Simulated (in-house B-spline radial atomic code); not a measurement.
# Rn⁶⁺: [Ar] (3d3/2)4 (3d5/2)5 4s2 4p6 4d10 4f14 5s2 5p6 5d10 6s2 6p1 (with a hole in an inner shell)

Level of theory: Dirac-Hartree-Fock, average of the jj configuration, Fermi nucleus of rms radius 5.6915 fm; calculated with an all-electron radial atomic-structure program (B-spline basis).

Screening seen three ways: the hydrogenic charge with the same mean radius, Z_r = [3n² - l(l+1)]/(2<r>), the one with the same energy, Z_e = n√(-2ε), and Slater's rules. Values are occupation-weighted means over j. An effective charge above Z reflects the relativistic contraction of the inner shells.

```tsv
shell	electrons	ε (eV)	<r> (bohr)	Z_r	Z_e	Slater
1s	2	-99261	0.01504	99.71	85.41	85.70
2s	2	-18377	0.06247	96.04	73.50	81.85
2p	6	-15820	0.05732	87.23	68.20	81.85
3s	2	-4681.9	0.1618	83.43	55.65	74.75
3p	6	-3935.2	0.1639	76.26	51.02	74.75
3d	9	-3141.4	0.1501	69.95	45.59	65.20
4s	2	-1229.9	0.3536	67.88	38.03	59.10
4p	6	-976.77	0.3754	61.28	33.89	59.10
4d	10	-670.69	0.3917	53.61	28.08	47.85
4f	14	-347.39	0.3957	45.49	20.21	36.45
5s	2	-313.42	0.7626	49.18	24.00	29.35
5p	6	-234.36	0.8515	42.87	20.75	29.35
5d	10	-135.51	1.018	33.88	15.78	15.85
6s	2	-93.558	1.662	32.48	15.73	11.00
6p	1	-75.055	1.922	27.58	14.09	11.00
```

The least bound orbital is 6p3/2 at -72.87 eV, and it is also the most diffuse (<r> = 1.971 bohr). The part-filled 3d shell lies below the filled 6s shell in orbital energy.

For the 1s electron the small component carries 10.9 % of the norm, the zero-frequency Breit interaction raises the level by 404.6 eV, self-energy by 267.8 eV, and vacuum polarisation lowers it by 60.72 eV.

Run time: the calculation behind this took 1.4 s of wall time on one thread (processor not recorded).
